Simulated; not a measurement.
`F[CH2][ZnH]` → `[CH]F` + `[ZnH2]` at 700 K and 1 bar (formal loss of a carbene).

Program: an electronic-structure code. Geometries: PBE0-D4/def2-TZVP. ΔE: electronic, gas phase. CCSD(T)/CBS is the MP2 limit (def2-TZVPP, def2-QZVPP) plus CCSD(T) − MP2 in def2-TZVPP, frozen cores. This one scheme is used for every species. Scalar relativity is left out up to krypton.

```
      species  CCSD(T)/CBS energy (Eh)  H − E (kJ/mol)  S (J/(mol·K))
`F[CH2][ZnH]`              -1917.98456           138.3          355.5
      `[CH]F`               -138.29972            58.3          255.7
     `[ZnH2]`              -1779.54550            57.4          237.3
```

H − E and S are ideal-gas, rigid-rotor, harmonic terms from PBE0-D4/def2-TZVP. 1 Eh = 2625.50 kJ/mol, R = 8.31446 J/(mol·K).

Problem. By hand: ΔE, ΔH, ΔS and ΔG.

Solution. ΔE = (-138.29972) + (-1779.54550) − (-1917.98456) = 0.13934 Eh = 365.8 kJ/mol. Δ(H − E) = 58.3 + 57.4 − 138.3 = -22.6, so ΔH = 343.2 kJ/mol. ΔS = 255.7 + 237.3 − 355.5 = 137.5 J/(mol·K). ΔG = 343.2 − 700 × (137.5)/1000 = 246.9 kJ/mol.

Problem. By hand: the equilibrium constant, and the temperature at which ΔG would vanish if ΔH and ΔS stayed fixed.

Solution. log₁₀ K = −ΔG/(RT ln 10) = -18.4. ΔG = 0 at ΔH/ΔS = 2496 K.

The number of gas molecules changes by +1, which sets the sign of ΔS. A doubt of 5 kJ/mol in ΔE shifts log₁₀ K by 0.4 here. These are equilibria of isolated gas molecules and say nothing of rates. Largest T1 diagnostic: 0.018 (customary marks: 0.02 for closed shells, 0.045 for open ones).

Wall times of runs on species here (3 to 6 atoms): PBE0-D4/def2-TZVPP single point (3 runs), 0.71 to 3 s each; CCSD(T)/def2-TZVPP single point, 1.8 s; PBE0-D4/def2-TZVP relaxation (3 runs), 3.4 to 21 s each; CCSD(T)/def2-QZVPP single point, 8.5 s; PBE0-D4/def2-TZVP vibrational analysis (3 runs), 5.5 to 54 s each. They ran on 2 threads of Intel Xeon Platinum 8175M (where recorded). Some hosts were shared, so the times are rough. The program was a development build.
